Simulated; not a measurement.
Geometry optimisation, DFT PBE, scalar-relativistic, plane waves, PAW.

input.yaml

```yaml
crystal:
  lattice:
    - [11.518769, 0.0, 0.0]
    - [5.759385, 9.975547, 0.0]
    - [0.0, 0.0, 19.868765]
  atoms:
    - { symbol: H, position: [0.1111111, 0.1111111, 0.0503303] }
    - { symbol: H, position: [0.4444444, 0.1111111, 0.0503303] }
    - { symbol: H, position: [0.7777778, 0.1111111, 0.0503303] }
    - { symbol: H, position: [0.1111111, 0.4444444, 0.0503303] }
    - { symbol: H, position: [0.4444444, 0.4444444, 0.0503303] }
    - { symbol: H, position: [0.7777778, 0.4444444, 0.0503303] }
    - { symbol: H, position: [0.1111111, 0.7777778, 0.0503303] }
    - { symbol: H, position: [0.4444444, 0.7777778, 0.0503303] }
    - { symbol: H, position: [0.7777778, 0.7777778, 0.0503303] }
    - { symbol: Si, position: [0.1111111, 0.1111111, 0.1258256] }
    - { symbol: Si, position: [0.4444444, 0.1111111, 0.1258256] }
    - { symbol: Si, position: [0.7777778, 0.1111111, 0.1258256] }
    - { symbol: Si, position: [0.1111111, 0.4444444, 0.1258256] }
    - { symbol: Si, position: [0.4444444, 0.4444444, 0.1258256] }
    - { symbol: Si, position: [0.7777778, 0.4444444, 0.1258256] }
    - { symbol: Si, position: [0.1111111, 0.7777778, 0.1258256] }
    - { symbol: Si, position: [0.4444444, 0.7777778, 0.1258256] }
    - { symbol: Si, position: [0.7777778, 0.7777778, 0.1258256] }
    - { symbol: Si, position: [-0.1111111, 0.2222222, 0.1652721] }
    - { symbol: Si, position: [0.2222222, 0.2222222, 0.1652721] }
    - { symbol: Si, position: [0.5555556, 0.2222222, 0.1652721] }
    - { symbol: Si, position: [-0.1111111, 0.5555556, 0.1652721] }
    - { symbol: Si, position: [0.2222222, 0.5555556, 0.1652721] }
    - { symbol: Si, position: [0.5555556, 0.5555556, 0.1652721] }
    - { symbol: Si, position: [-0.1111111, 0.8888889, 0.1652721] }
    - { symbol: Si, position: [0.2222222, 0.8888889, 0.1652721] }
    - { symbol: Si, position: [0.5555556, 0.8888889, 0.1652721] }
    - { symbol: Si, position: [-0.1111111, 0.2222222, 0.2836116] }
    - { symbol: Si, position: [0.2222222, 0.2222222, 0.2836116] }
    - { symbol: Si, position: [0.5555556, 0.2222222, 0.2836116] }
    - { symbol: Si, position: [-0.1111111, 0.5555556, 0.2836116] }
    - { symbol: Si, position: [0.2222222, 0.5555556, 0.2836116] }
    - { symbol: Si, position: [0.5555556, 0.5555556, 0.2836116] }
    - { symbol: Si, position: [-0.1111111, 0.8888889, 0.2836116] }
    - { symbol: Si, position: [0.2222222, 0.8888889, 0.2836116] }
    - { symbol: Si, position: [0.5555556, 0.8888889, 0.2836116] }
    - { symbol: Si, position: [0.0, 0.0, 0.3230581] }
    - { symbol: Si, position: [0.3333333, 0.0, 0.3230581] }
    - { symbol: Si, position: [0.6666667, 0.0, 0.3230581] }
    - { symbol: Si, position: [0.0, 0.3333333, 0.3230581] }
    - { symbol: Si, position: [0.3333333, 0.3333333, 0.3230581] }
    - { symbol: Si, position: [0.6666667, 0.3333333, 0.3230581] }
    - { symbol: Si, position: [0.0, 0.6666667, 0.3230581] }
    - { symbol: Si, position: [0.3333333, 0.6666667, 0.3230581] }
    - { symbol: Si, position: [0.6666667, 0.6666667, 0.3230581] }
    - { symbol: H, position: [0.6666667, 0.0, 0.3960369] }
    - { symbol: H, position: [0.0, 0.3333333, 0.3960369] }
    - { symbol: H, position: [0.3333333, 0.3333333, 0.3960369] }
    - { symbol: H, position: [0.6666667, 0.3333333, 0.3960369] }
    - { symbol: H, position: [0.0, 0.6666667, 0.3960369] }
    - { symbol: H, position: [0.3333333, 0.6666667, 0.3960369] }
    - { symbol: H, position: [0.6666667, 0.6666667, 0.3960369] }
    - { symbol: Si, position: [0.1734045, 0.6587711, 0.4785786] }
    - { symbol: F, position: [0.0295659, 0.7588524, 0.452433] }
    - { symbol: F, position: [0.2171083, 0.5150617, 0.452433] }
    - { symbol: F, position: [0.2733866, 0.7025055, 0.452433] }
    - { symbol: F, position: [0.1734045, 0.6587711, 0.5570938] }
basis:
  ecutwfc: 420.0
kpoints:
  mp_grid: { grid: [1, 1, 1] }
hamiltonian:
  xc: pbe
  pseudopotentials: { kind: paw, paw: { folder: soft_1 } }
scf:
  occupations: { method: gaussian, width: 0.05 }
  lower_state_search: "off"
relax:
  f_tol: 0.03
  max_steps: 60
  adjacent_minimum: "off"
  constraints:
    - { sites: [0, 1, 2, 3, 4, 5, 6, 7, 8, 9, 10, 11, 12, 13, 14, 15, 16, 17] }
```

Run as:

```bash
$ dft run input.yaml --threads 4 --pin off --max-ram 10240MiB --backend cpu --events-out ev --progress --plain --runs-dir out
```

Q: Where does it end, and by what steps?

A: It converged. Limits of this set-up: coarse k mesh, slab without dipole correction, no dispersion correction for a molecule that may bind weakly, a typed lattice constant that wasn't relaxed here. After 21 steps the energy has fallen by 3.363 eV; F56 moved furthest, 2.14 Å. Joined: Si26–Si38 (3.84 → 2.65 Å).

```tsv
step	energy less start (eV)	largest force component (eV/Å)	accepted
0	0.0000	4.588	yes
1	-1.6455	2.532	yes
2	-2.3951	1.360	yes
3	-2.7085	0.709	yes
4	-2.9026	0.463	yes
5	-3.0249	0.284	yes
6	-3.0952	0.168	yes
7	-3.1351	0.091	yes
8	-3.1581	0.076	yes
9	-3.1871	0.172	yes
10	-3.2311	0.206	yes
11	-3.2786	0.246	yes
12	-3.2965	0.297	yes
13	-3.2947	0.353	no
14	-3.3194	0.141	yes
15	-3.3293	0.106	yes
16	-3.3385	0.112	yes
17	-3.3524	0.140	yes
18	-3.3578	0.088	yes
19	-3.3614	0.048	yes
20	-3.3628	0.041	yes
21	-3.3632	0.029	yes
```

```xyz
57
Lattice="11.5188 0.0000 0.0000 5.7594 9.9755 0.0000 0.0000 0.0000 19.8688" Properties=species:S:1:pos:R:3
H 1.920 1.108 1.000
H 5.759 1.108 1.000
H 9.599 1.108 1.000
H 3.840 4.434 1.000
H 7.679 4.434 1.000
H 11.519 4.434 1.000
H 5.759 7.759 1.000
H 9.599 7.759 1.000
H 13.439 7.759 1.000
Si 1.920 1.108 2.500
Si 5.759 1.108 2.500
Si 9.599 1.108 2.500
Si 3.840 4.434 2.500
Si 7.679 4.434 2.500
Si 11.519 4.434 2.500
Si 5.759 7.759 2.500
Si 9.599 7.759 2.500
Si 13.439 7.759 2.500
Si -0.010 2.207 3.295
Si 3.829 2.231 3.180
Si 7.671 2.211 3.252
Si 1.911 5.541 3.262
Si 5.757 5.537 3.264
Si 9.590 5.541 3.254
Si 3.838 8.871 3.297
Si 7.779 8.927 3.432
Si 11.526 8.847 3.186
Si -0.128 2.078 5.657
Si 3.641 2.106 5.471
Si 7.563 2.152 5.595
Si 1.827 5.474 5.609
Si 5.603 5.408 5.610
Si 9.486 5.481 5.604
Si 3.691 8.839 5.652
Si 7.230 8.753 5.965
Si 11.342 8.754 5.487
Si -0.309 -0.010 6.786
Si 3.459 -0.234 5.499
Si 7.466 -0.066 6.329
Si 1.791 3.239 6.346
Si 5.581 3.154 6.325
Si 9.489 3.261 6.360
Si 3.727 6.599 6.374
Si 7.517 6.473 6.441
Si 11.410 6.582 6.346
H 7.429 -0.062 7.832
H 1.941 3.236 7.841
H 5.562 3.157 7.828
H 9.475 3.296 7.864
H 3.765 6.581 7.877
H 7.544 6.358 7.939
H 11.436 6.677 7.846
Si 5.861 6.808 11.237
F 4.906 7.945 10.709
F 5.639 5.493 10.394
F 7.363 7.269 11.102
F 5.536 6.512 12.752
```

Whether the end is a true minimum wasn't checked by a vibrational analysis.

The run took 2.6 min on 4 threads of Arm Neoverse V1, with other jobs on the host, peak memory 1.6 GiB.
